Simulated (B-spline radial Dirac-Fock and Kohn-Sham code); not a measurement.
Method: Dirac-Fock energy differences between relaxed states, corrected for Breit and QED terms. Computed with a radial finite-basis atomic code. No correlation.

Question: An atom or ion in its tabulated ground configuration has these computed binding energies (the last is its least bound level). Which is it?

```tsv
level	binding energy (eV)
K	12830.8
L1	2824.5
L2,3	2719.8
```

Answer: Ge²⁶⁺: Z = 32 with 6 electrons, [He] 2s2 2p2. The hydrogen-like estimate √(E/Ry) = 30.7 for the K level lies 1.3 below Z; the outermost level, at 2719.8 eV, points to the charge.

Question: Identify the element and charge state from the binding energies below (tabulated ground configuration; the least bound level is included).

```
level  binding energy (eV)
    K             125767.1
   L1              24606.0
   M2               6527.2
   N1               2378.4
   N5               1581.0
   N7               1195.9
 O2,3                917.7
```

Answer: Am²⁸⁺: Z = 95 with 67 electrons, [Kr] 4d10 4f14 5s2 5p5. The hydrogen-like estimate √(E/Ry) = 96.1 for the K level lies 1.1 above Z (screening lowers it, relativity raises it); the outermost level, at 917.7 eV, points to the charge.

Question: Identify the element and charge state from the binding energies below (tabulated ground configuration; the least bound level is included).

```
level  binding energy (eV)
   L2              32324.5
   L3              27494.9
   M1              13546.3
```

Answer: Cm⁸⁵⁺: Z = 96 with 11 electrons, [Ne] 3s1.

Question: Identify the element and charge state from the binding energies below (tabulated ground configuration; the least bound level is included).

```
level  binding energy (eV)
   1s             143841.0
2p1/2              28545.3
3p1/2               8646.5
3d3/2               6614.6
   4s               3683.7
4p3/2               3078.8
   4f               2303.0
```

Answer: Fm⁴⁵⁺: Z = 100 with 55 electrons, [Kr] 4d10 4f9. The hydrogen-like estimate √(E/Ry) = 102.8 for the K level lies 2.8 above Z (screening lowers it, relativity raises it); the outermost level, at 2303.0 eV, points to the charge.
